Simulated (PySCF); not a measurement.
**Finite-field polarisability of Li⁻ (lithium, charge -1)**

[He] 2s2, closed-shell 1S. Calculation: PySCF 2.14, in aug-cc-pCVDZ (5s4p2d, 27 functions); the non-relativistic Hamiltonian (point nucleus). Frozen: 1s2. Energy changes in a uniform field (μhartree):

| axis | F (au) | HF | MP2 | CCSD | CCSD(T) |
| --- | --- | --- | --- | --- | --- |
| x | 0.00045 | -101.443 | -90.965 | -71.456 | -71.456 |
| x | 0.0009 | -404.306 | -363.087 | -286.567 | -286.567 |

(1) Derive α along x at CCSD(T) from the two fields.

(2) And the mean polarisability at each level?

The polarisability of an anion needs two sets of diffuse s and p functions; this basis lacks them, so these values show the method and not the converged property.

A double-zeta set is small for polarisabilities.

Answers

(1) With ΔE = −αF²/2 − γF⁴/24, α = −(16 ΔE(F) − ΔE(2F))/(6F²) = 705.1 bohr³.

(2) HF 1003, MP2 899.1, CCSD 705.1, CCSD(T) 705.1 bohr³.
